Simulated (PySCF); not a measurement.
Compound: W(CO)6, C₆O₆W (singlet state).
Geometry (PBE0-D3(BJ)/def2-SVP, Å), atoms numbered from 1 in this order:
```
atom  x, y, z in Å
W1     0.0029   -0.0042    0.0018
C2    -0.0161   -0.0150    2.0741
O3    -0.0304   -0.0209    3.2159
C4     0.0196    0.0075   -2.0703
O5     0.0295    0.0152   -3.2121
C6     2.0754    0.0020    0.0203
O7     3.2172    0.0053    0.0312
C8    -2.0692   -0.0097   -0.0178
O9    -3.2110   -0.0139   -0.0311
C10    0.0024    2.0678    0.0120
O11   -0.0001    3.2096    0.0177
C12    0.0043   -2.0770   -0.0077
O13    0.0061   -3.2187   -0.0118
```

Theory: PBE0-D3(BJ)/def2-SVP geometry optimisation, gas phase, def2 core potentials past Kr (PySCF).

Take the most abundant isotopes and a rigid rotor. 

Task: What are A, B and C (GHz)?

Result: Ia = 866.17, Ib = 867.01, Ic = 868.22 u·Å²; 505379 MHz·u·Å²/I gives 583.5, 582.9 and 582.1 MHz, that is A = 0.5835, B = 0.5829, C = 0.5821 GHz.

Task: What kind of rotor is it?

Result: A spherical top, as the point group Oh requires three equal moments; the computed ones differ by 0.24 % because the geometry is symmetric only within the optimiser's tolerance.

The point group Oh allows no dipole (computed: 0.01 D), so a rigid rotor has no electric-dipole lines.

Task: Estimate the classical rotational partition function at 10 K, 25 K and 200 K.

Result: Point group Oh, symmetry number σ = 24; q = (√π/σ)·√((kT/h)³/(ABC)), k/h = 20836.6 MHz/K: 499 at 10 K, 1970 at 25 K, 44700 at 200 K.

Stationary, but not proved a minimum. These are rigid-rotor constants of the computed structure; measured ground-state constants (B0) also hold zero-point vibration.

Time and hardware: the PBE0-D3(BJ)/def2-SVP geometry optimisation behind this (13 atoms in its input) took 3 min of wall time on one thread of Intel Xeon 6975P-C, with a peak memory of 1 GiB. The host was shared with other jobs.
